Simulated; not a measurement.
Question: All-electron atom: the uranium ion U+ in [Xe] 4f14 5d10 5f3 6s1 6p6 7s2 7p1 (not the ground configuration). Calculated with a radial shooting solver on a logarithmic mesh with Libxc functionals: Dirac Kohn-Sham, HCTH/407, spin-unpolarised, spherical densities, point nucleus; open shells fill j = l - 1/2 first. Some entries of the table are withheld. Estimate them.

orbital,occ.,eigenvalue (eV),r(max) (bohr)
1s1/2,2,-115823.0,0.008114
2s1/2,2,-21656.83,0.04853
2p1/2,2,-20883.31,0.03464
2p3/2,4,-17054.27,0.04357
3s1/2,2,-5480.507,0.1370
3p1/2,2,-5129.462,0.1268
3p3/2,4,-4246.669,0.1445
3d3/2,4,-3692.237,(1)
3d5/2,6,-3512.930,(2)
4s1/2,2,-1408.099,0.3048
4p1/2,2,-1250.014,(3)
4p3/2,4,-1019.445,(4)
4d3/2,4,-767.9981,0.3229
4d5/2,6,-725.5334,0.3328
4f5/2,6,-394.5386,(5)
4f7/2,8,-383.4504,(6)
5s1/2,2,-324.0303,0.6335
5p1/2,2,-262.6291,0.6519
5p3/2,4,-207.9259,0.7238
5d3/2,4,-118.0956,0.7821
5d5/2,6,-109.9457,0.8056
6s1/2,1,-60.7385,1.342
6p1/2,2,-42.5226,1.459
6p3/2,4,-32.9019,1.640
5f5/2,3,(7),1.035
5f7/2,0,(8),1.054
6d3/2,0,-12.0376,2.128
7s1/2,2,-11.6736,3.149
6d5/2,0,-11.2245,2.212
7p1/2,1,-7.8257,3.693
7p3/2,0,-6.5986,4.147

Answer: 
(1) 3d3/2 r(max) (bohr): 0.1111
(2) 3d5/2 r(max) (bohr): 0.1158
(3) 4p1/2 r(max) (bohr): 0.3008
(4) 4p3/2 r(max) (bohr): 0.3353
(5) 4f5/2 r(max) (bohr): 0.2828
(6) 4f7/2 r(max) (bohr): 0.2872
(7) 5f5/2 eigenvalue (eV): -16.9544
(8) 5f7/2 eigenvalue (eV): -16.0095

The calculation behind this needed 0.24 s (wall time) on one thread (processor not recorded).
